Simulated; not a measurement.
Pulling on the Ge1–H2 bond in BrGeH (SMILES [GeH][Br]) (multiplicity 1 held, fragments rigid). Energies count from the point at 1.603 Å.
Geometry at that point (charge 0, multiplicity 1):
| atom | x (Å) | y (Å) | z (Å) |
|---|---|---|---|
| Ge | -0.6857 | -0.5787 | 0.8219 |
| H | -1.7232 | -1.0732 | -0.2958 |
| Br | 0.6761 | 0.5597 | -0.7430 |

Restricted levels (R-, RO-) in cc, def2 and unpolarised 6-31G sets keep to the state of the molecule at rest. Unrestricted levels (U-) break spin symmetry where that is lower. Active spaces are followed from a long bond inwards. Levels need not reach the same state.

Cores are frozen in the correlated methods. Filled d and f shells under p-block atoms count as core.

Run with an electronic-structure code.

```
level                                energy at R = 5.130 Å (kJ/mol)
-----------------------------------  ------------------------------
R-HF/cc-pVDZ                                                  604.5
U-HF/cc-pVDZ                                                  204.7
R-MP2/cc-pVDZ                                                 380.3
R-SCS-MP2/cc-pVDZ                                                 …
U-CCSD(T)/cc-pVDZ                                             276.1
R-CCSDT/cc-pVDZ                                               278.4
R-CCSDT(Q)/cc-pVDZ                                            276.3
SC-NEVPT2 on CASSCF(2,2)/cc-pVDZ                                  …
FIC-MRCISD+Q on CASSCF(2,2)/cc-pVDZ                           276.0
```

Q: Complete the blanks.

A: 
- R-SCS-MP2/cc-pVDZ, energy at R = 5.130 Å (kJ/mol): 342.5
- SC-NEVPT2 on CASSCF(2,2)/cc-pVDZ, energy at R = 5.130 Å (kJ/mol): 262.5

Doubts at one or more of the structures used: a restricted determinant that unrestricted orbitals would lower (R-HF/cc-pVDZ, R-MP2/cc-pVDZ, R-SCS-MP2/cc-pVDZ, R-CCSDT/cc-pVDZ, R-CCSDT(Q)/cc-pVDZ); a spin-contaminated determinant (U-HF/cc-pVDZ, U-CCSD(T)/cc-pVDZ); other coupled-cluster roots lie near (R-CCSDT/cc-pVDZ, R-CCSDT(Q)/cc-pVDZ); T1 above 0.05 (R-CCSDT/cc-pVDZ, R-CCSDT(Q)/cc-pVDZ).
